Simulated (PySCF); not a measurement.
MoO₃, triplet, geometry from GFN2-xTB (such geometries of metal compounds can be far from the true shape) (the triplet is an excited spin state: the ground state of this d⁰ molecule is a closed-shell singlet) (core potentials on Mo).

Here is a job for PySCF.
```python
from pyscf import gto, scf, dft
import numpy

mol = gto.M(
    atom='''
Mo   -0.000000   -0.000000   -0.000000
O    -1.132758   -1.198745   -0.100894
O    -0.102421    1.318933   -0.990069
O     1.235179   -0.120188    1.090962
''',
    basis='def2-tzvpd',
    ecp={'Mo': 'def2-tzvpd'},
    charge=0,
    spin=2,
    verbose=4,
)
print('smallest overlap eigenvalue', numpy.linalg.eigvalsh(mol.intor('int1e_ovlp'))[0])

mf = dft.UKS(mol)
mf.xc = 'm062x'
mf = mf.density_fit(auxbasis='def2-universal-jkfit')
mf.kernel()
mf.analyze()
```

**Question.** Predict the HOMO energy from DF-M062X/def2-TZVPD (PySCF).

**Answer.** -8.79 eV

**Question.** Give the dipole moment at the level DF-M062X/def2-TZVPD.

**Answer.** 0.19 D

**Question.** Estimate the number of basis functions that DF-M062X/def2-TZVPD returns for this input.

**Answer.** 160

**Question.** Give the total energy at the level DF-M062X/def2-TZVPD.

**Answer.** -293.7174 Eh

**Question.** What is the computed nuclear repulsion energy (DF-M062X/def2-TZVPD)?

**Answer.** 143.1061 Eh

These values belong to the state on which the SCF converged, which isn't shown to be the lowest. The geometry is planar with three equal Mo–O bonds at equal angles, so the dipole moment arises only because the electron density of this state breaks the threefold symmetry. M06-2X was made for main-group chemistry and isn't recommended for transition metals such as Mo.
